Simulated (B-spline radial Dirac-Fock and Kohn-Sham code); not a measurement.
Calculated with an atomic code on a B-spline grid, using Dirac-Fock energy differences between relaxed states, corrected for Breit and QED terms. No correlation.

**Question.** Identify the element and charge state from the binding energies below (tabulated ground configuration; the least bound level is included).

```
level  binding energy (eV)
   2s              18471.1
2p3/2              15346.7
   3s               5682.6
3p3/2               4814.1
   4s               2363.1
4d5/2               1802.8
   4f               1546.5
```

**Answer.** Po³⁷⁺: Z = 84 with 47 electrons, [Kr] 4d10 4f1.

**Question.** An atom or ion in its tabulated ground configuration has these computed binding energies (the last is its least bound level). Which is it?

```csv
level,binding energy (eV)
2s,13989.1
3d3/2,2304.0
3d5/2,2223.6
4d5/2,417.5
4f5/2,172.6
4f7/2,169.3
5d,90.16
```

**Answer.** Pt⁶⁺: Z = 78 with 72 electrons, [Xe] 4f14 5d4.

**Question.** Identify the element and charge state from the binding energies below (tabulated ground configuration; the least bound level is included).

| level | binding energy (eV) |
| --- | --- |
| 2p1/2 | 23821.3 |
| 4p1/2 | 1676.7 |
| 4p3/2 | 1381.0 |
| 5d3/2 | 289.2 |
| 6s | 196.3 |
| 6p | 160.2 |
| 5f | 154.7 |

**Answer.** Cm¹⁰⁺: Z = 96 with 86 electrons, [Xe] 4f14 5d10 5f4 6s2 6p2.

**Question.** An atom or ion in its tabulated ground configuration has these computed binding energies (the last is its least bound level). Which is it?

```
level  binding energy (eV)
   L3               9785.2
   M2               2591.9
   M5               1885.6
   N3                602.8
   N4                441.2
 N6,7                228.0
 O2,3                214.9
```

**Answer.** Hf¹¹⁺: Z = 72 with 61 electrons, [Kr] 4d10 4f12 5s2 5p1.
